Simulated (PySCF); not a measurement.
**Static response to an electric field**

Species: C₆H₄BrNO₂.
Structure used (PBE0-D3(BJ)/def2-SVP), in Å, numbered top down from 1:
```
atom  x, y, z in Å
O1     3.5324    1.5218   -0.1398
N2     2.8905    0.5118    0.0366
O3     3.3533   -0.5960    0.1845
C4     1.4243    0.6443    0.0749
C5     0.8584    1.9036   -0.0868
C6    -0.5288    2.0115   -0.0507
C7    -1.3230    0.8822    0.1430
C8    -0.7208   -0.3676    0.3027
Br9   -1.7939   -1.8921    0.5641
C10    0.6641   -0.5030    0.2708
H11    1.5085    2.7651   -0.2369
H12   -1.0020    2.9876   -0.1753
H13   -2.4106    0.9666    0.1705
H14    1.1602   -1.4653    0.3924
```

Level: B3LYP/def2-SVPD (PySCF), static field, nuclei fixed, core orbitals frozen in the response. The polarisability tensor in these axes (au):

```
x   138.74  14.77  -5.07
y    14.77 127.47 -10.17
z    -5.07 -10.17  63.36
```

Q: What are the eigenvalues, a third of the trace, and Δα (Δα² = ½Σ(αi − αj)² over the three pairs)?

A: Principal values 61.68, 117.83 and 150.07 au; mean 109.86 au = 16.28 Å³ = 18.11 × 10⁻⁴⁰ C²·m²/J; Δα = 77.47 au (71 % of the mean).

Q: What is the dipole moment, and where does it point?

A: (-3.71, 1.53, -0.08) D, 4.02 D in size, pointing from the negative to the positive side. Measured along this direction, the outermost atoms are O3 at the negative end and H13 at the positive end.

Q: In TDDFT the mean static polarisability is Σ f/ω² over all singlet excitations (ω in hartree). How much of it do the 6 lowest give? Their energies (eV) and oscillator strengths: 3.87, 0.0203; 3.92, 0.0000; 4.38, 0.0002; 4.76, 0.1248; 4.86, 0.0003; 5.53, 0.2058.

A: They add up to 10.10 au, 9.2 % of the 109.86 au; the largest single term is 4.99 au, from the state at 5.53 eV. Terms in order: 1.01, 0.00, 0.01, 4.09, 0.01, 4.99 au. Higher excitations give the rest. The strengths listed sum to 0.351.

Q: In a dilute gas of rigid molecules at 298 K, how does the orientational term μ²/3kT compare with the electronic polarisability?

A: In Gaussian units μ²/3kT = 130.80 Å³ against 16.28 Å³, a ratio of 8.03; the Debye molar polarisation (4π/3)N_A(α + μ²/3kT) is 371.0 cm³/mol, leaving out the vibrational part.

Q: Refractivity n − 1 of an ideal gas of it at 273.15 K and 1 atm, from the electronic α?

A: N = p/kT = 2.6868 × 10¹⁹ cm⁻³, so n − 1 = 2π × N × 16.28 × 10⁻²⁴ cm³ = 2748 × 10⁻⁶ at long wavelengths.

Geometry: PBE0-D3(BJ)/def2-SVP; no solvent, vibrations or thermal averaging. The calculation is non-relativistic, for bromine too.

Timing: the TDDFT B3LYP/def2-SVPD run behind this (14 atoms in its input) took 77 s (wall time) on one thread of Arm Neoverse V1, with a peak memory of 1.2 GiB. The host was shared with other jobs, which can slow a run.
